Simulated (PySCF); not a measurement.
**Polarisability and C₆ of Fr (francium, neutral)**

[Rn] 7s1, 2S determinant. Computed with PySCF 2.14 in ANO-RCC-VTZP (9s8p5d3f2g, 97 functions), with the spin-free X2C one-electron Hamiltonian (Gaussian nucleus). Coupled (time-dependent) response in atomic units; α is the mean over directions. The basis has no added diffuse functions, which lowers α and C₆.

| method | mean α (bohr³) | C₆ (like pair) | S(−4) |
| --- | --- | --- | --- |
| UHF | 523.9 | 10400 | 227100 |
| PBE | 408.5 | 7663 | 124500 |

S(−4) is the Cauchy moment in α(ω) = α(0) + S(−4) ω² + …

Reference α: 317.8 ± 2.4 bohr³ (recommended; Schwerdtfeger and Nagle, table of static dipole polarizabilities (2023 update)).

Hartree-Fock lies above the reference because it lacks correlation, which contracts the outer shell.

α(iu) at UHF:

```csv
u (hartree),α(iu) (bohr³)
0,523.9
0.0500,255.9
0.100,108.8
0.200,42.00
0.300,26.13
0.500,15.57
0.750,10.29
1.00,7.447
1.50,4.474
2.00,3.020
3.00,1.679
5.00,0.7558
```

A single London oscillator, α(iu) = α/(1 + u²/ω²), gives C₆ = (3/4) ω α². Matching the computed C₆ needs ω = 4 × 10400 / (3 × 523.9²) = 0.0505 hartree.

Spin-orbit coupling, which splits the p, d and f shells strongly at this Z, is absent.
